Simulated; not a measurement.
Gas-phase electronic energies from the program, PBE0-D4/def2-TZVP geometries. CCSD(T)/CBS is the MP2 limit (def2-TZVPP, def2-QZVPP) plus CCSD(T) − MP2 in def2-TZVPP, frozen cores. Functionals use def2-TZVPP. B3LYP here is the variant with VWN-RPA as its local correlation; programs differ in this. Each species was taken in one conformer, which may not be the lowest.

`CC(=N)C(N)F` + `OBS` → `CC(=N)SBO` + `NCF`  (substitution at a C–C bond)

```tsv
level	ΔE (kJ/mol)	difference from CCSD(T)/CBS
PBE-D4	1.2	-11.1
r2SCAN-D4	6.5	-5.8
PBE0-D4	8.5	-3.8
B3LYP-D4	6.4	-5.9
ωB97X-V	16.4	4.1
ωB97M-V	16.8	4.5
B2PLYP	8.8	-3.5
PBE	1.8	-10.5
r2SCAN	6.6	-5.7
PBE0	9.0	-3.3
B3LYP	7.6	-4.7
HF/def2-TZVPP	21.1	8.8
MP2/def2-TZVPP	10.0	-2.3
SCS-MP2/def2-TZVPP	11.6	-0.7
CCSD/def2-TZVPP	19.2	6.9
CCSD(T)/def2-TZVPP	16.0	3.7
HF/def2-QZVPP	20.2	7.9
MP2/def2-QZVPP	7.6	-4.7
SCS-MP2/def2-QZVPP	9.4	-2.9
HF/CBS(def2)	20.0	7.7
MP2/CBS(def2)	6.4	-5.9
CCSD/CBS(def2)	15.6	3.3
CCSD(T)/CBS	12.3	0
```

Largest T1 diagnostic among the species: 0.014.

In def2-TZVPP, CCSD(T) changes the Hartree–Fock value by −5.1 kJ/mol (the triples alone add −3.2 kJ/mol) and MP2 changes it by −11.1 kJ/mol. From PBE to PBE0 (25 % exact exchange), in def2-TZVPP and without D4, ΔE moves by +7.3 kJ/mol.

CCSD(T)/CBS has its own doubt, a few kJ/mol and more with outer-core shells, so smaller differences from it don't rank the levels.

Wall-clock times of runs on species here (6 to 13 atoms): PBE-D4/def2-TZVPP single point (4 runs), 0.85 to 3.2 s each; B3LYP-D4/def2-TZVPP single point (4 runs), 1.1 to 6.5 s each; MP2/def2-QZVPP single point (4 runs), 4.2 to 35 s each; CCSD(T)/def2-TZVPP single point (4 runs), 6 s to 6.7 min each. They ran on 2 to 4 threads of Arm Neoverse V1 or Arm Neoverse V2 (where recorded). Some hosts were shared, and the program was a development build.
